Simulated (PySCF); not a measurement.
**Nonlinear optical response: 2-methoxyethyl acetate (COCCOC(C)=O, C$_{5}$H$_{10}$O$_{3}$)**

Molfile (atoms numbered from 1):
```
C5H10O3
     RDKit          3D

 18 17  0  0  0  0  0  0  0  0999 V2000
   -3.1660    0.0433   -0.7892 C   0  0  0  0  0  0  0  0  0  0  0  0
   -2.3360   -0.1240    0.3198 O   0  0  0  0  0  0  0  0  0  0  0  0
   -1.0231   -0.4943    0.0182 C   0  0  0  0  0  0  0  0  0  0  0  0
   -0.1584    0.7167   -0.3083 C   0  0  0  0  0  0  0  0  0  0  0  0
    1.1414    0.3150   -0.7213 O   0  0  0  0  0  0  0  0  0  0  0  0
    2.0398    0.0723    0.2480 C   0  0  0  0  0  0  0  0  0  0  0  0
    3.3788   -0.2771   -0.3311 C   0  0  0  0  0  0  0  0  0  0  0  0
    1.7903    0.1605    1.4207 O   0  0  0  0  0  0  0  0  0  0  0  0
   -2.8231    0.8443   -1.4725 H   0  0  0  0  0  0  0  0  0  0  0  0
   -3.2560   -0.8900   -1.3795 H   0  0  0  0  0  0  0  0  0  0  0  0
   -4.1641    0.3183   -0.4203 H   0  0  0  0  0  0  0  0  0  0  0  0
   -0.6087   -0.9960    0.9058 H   0  0  0  0  0  0  0  0  0  0  0  0
   -0.9850   -1.2102   -0.8272 H   0  0  0  0  0  0  0  0  0  0  0  0
   -0.5735    1.2822   -1.1544 H   0  0  0  0  0  0  0  0  0  0  0  0
   -0.0931    1.3726    0.5719 H   0  0  0  0  0  0  0  0  0  0  0  0
    3.9532   -0.8582    0.3997 H   0  0  0  0  0  0  0  0  0  0  0  0
    3.2722   -0.8255   -1.2755 H   0  0  0  0  0  0  0  0  0  0  0  0
    3.9261    0.6550   -0.5419 H   0  0  0  0  0  0  0  0  0  0  0  0
  1  2  1  0
  2  3  1  0
  3  4  1  0
  4  5  1  0
  5  6  1  0
  6  7  1  0
  6  8  2  0
  1  9  1  0
  1 10  1  0
  1 11  1  0
  3 12  1  0
  3 13  1  0
  4 14  1  0
  4 15  1  0
  7 16  1  0
  7 17  1  0
  7 18  1  0
M  END
```

Computed, not measured: quadratic response CAM-B3LYP/aug-cc-pVDZ first hyperpolarisability, Taylor convention, gas phase in PySCF 2.14.0. Geometry: PBE0-D3(BJ)/def2-SVP.

(1) What is the first hyperpolarisability, and how does it disperse?

(2) Which lowest excitations, dipole and polarisabilities go with it?

Answers

(1) In au, Taylor convention; the vector part is βᵢ = ⅓ Σⱼ (βᵢⱼⱼ + βⱼᵢⱼ + βⱼⱼᵢ); β∥ is 3/5 of the vector part along the dipole, the dipole points from − to +:
```tsv
process	λ (nm)	β vector norm	β∥	β HRS	depolarisation ratio
static β(0;0,0)	∞	119.4	-63.6	47.4	5.84
second harmonic β(−2ω;ω,ω)	1907	123.7	-65.4	49.1	5.83
Pockels β(−ω;ω,0)	1907	120.8	-64.2	–	–
second harmonic β(−2ω;ω,ω)	1064	134.2	-69.9	53.5	5.81
Pockels β(−ω;ω,0)	1064	124.0	-65.6	–	–
```

(2) S1 5.94 eV (f = 0.001); S2 6.75 eV (f = 0.012); S3 7.21 eV (f = 0.004); dipole 3.03 D; isotropic α 75.2 au static, 75.4 au at 1907 nm, 75.7 au at 1064 nm, 75.8 au at 953.5 nm, 77.3 au at 532 nm.

The PySCF run behind this (18 atoms in its input) took 1.9 min of wall time on one thread of Arm Neoverse N1, with a peak memory of 1.2 GiB. The host was shared with other jobs.
